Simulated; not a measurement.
Results of a calculation; reference values are marked as such.
U2+, 90 electrons, occupied as [Rn] 5f4.

Code: a radial shooting solver on a logarithmic mesh with Libxc functionals. Model: scalar-relativistic Kohn-Sham, r2SCAN, spin-polarised, spherical densities, finite nucleus; open shells are filled with parallel spins first (spin-orbit coupling, left out, can overturn this in heavy ions); meta-GGA in the generalised Kohn-Sham scheme; Fermi nuclear charge, rms radius 5.8571 fm.

Energy parts (eV):
total: -760943.38
kinetic: 893704.69
electron-nucleus: -1924304.81
Hartree: 282503.71
exchange-correlation: -12846.97

Orbitals (lengths in bohr, moments of r in powers of bohr; <r^-3> diverges for s and p1/2; r(90%) holds 90 % of the orbital's charge):
| orbital | occ. | eigenvalue (eV) | r(90%) | <r^-3> | <1/r> |
|---|---|---|---|---|---|
| 1s down | 1 | -116059.4 | 0.0253 | - | 122.6 |
| 1s up | 1 | -116059.4 | 0.0253 | - | 122.6 |
| 2s down | 1 | -21744.73 | 0.0896 | - | 28.91 |
| 2s up | 1 | -21744.71 | 0.0896 | - | 28.91 |
| 2p down | 3 | -18076.29 | 0.0874 | 47520 | 24.15 |
| 2p up | 3 | -18076.28 | 0.0874 | 47520 | 24.15 |
| 3s up | 1 | -5511.391 | 0.217 | - | 10.67 |
| 3s down | 1 | -5510.939 | 0.217 | - | 10.67 |
| 3p up | 3 | -4489.151 | 0.228 | 11550 | 9.328 |
| 3p down | 3 | -4488.683 | 0.228 | 11550 | 9.329 |
| 3d up | 5 | -3597.294 | 0.214 | 1280 | 8.645 |
| 3d down | 5 | -3596.944 | 0.214 | 1280 | 8.645 |
| 4s up | 1 | -1419.160 | 0.457 | - | 4.649 |
| 4s down | 1 | -1418.936 | 0.458 | - | 4.648 |
| 4p up | 3 | -1083.945 | 0.497 | 3035 | 4.098 |
| 4p down | 3 | -1083.794 | 0.497 | 3033 | 4.097 |
| 4d up | 5 | -743.9492 | 0.529 | 306.9 | 3.699 |
| 4d down | 5 | -743.7695 | 0.529 | 306.8 | 3.698 |
| 4f up | 7 | -384.2220 | 0.550 | 68.33 | 3.351 |
| 4f down | 7 | -383.8428 | 0.549 | 68.31 | 3.351 |
| 5s up | 1 | -323.1600 | 0.946 | - | 2.080 |
| 5s down | 1 | -321.8203 | 0.943 | - | 2.087 |
| 5p up | 3 | -220.2918 | 1.07 | 702.8 | 1.797 |
| 5p down | 3 | -218.3403 | 1.07 | 710.2 | 1.805 |
| 5d up | 5 | -110.5391 | 1.29 | 57.85 | 1.488 |
| 5d down | 5 | -107.9386 | 1.29 | 58.67 | 1.496 |
| 6s up | 1 | -59.9650 | 2.12 | - | 0.8843 |
| 6s down | 1 | -57.3959 | 2.15 | - | 0.8726 |
| 6p up | 3 | -35.3737 | 2.63 | 112.0 | 0.7056 |
| 6p down | 3 | -33.4445 | 2.67 | 106.4 | 0.6929 |
| 5f up | 4 | -13.8949 | 2.49 | 5.162 | 0.8921 |
| 5f down | 0 | -11.0437 | 2.59 | 5.047 | 0.8779 |

The highest occupied level is 5f up at -13.895 eV. The density falls to 0.001 e/bohr^3 at r = 3.81 bohr. The spin density at the nucleus is -4.87 e/bohr^3 (1s 0.08, 2s -0.38, 3s -11.04, 4s 13.97, 5s -51.76, 6s 44.25).

Time and hardware: the calculation behind this took 0.28 s on one thread (processor not recorded).
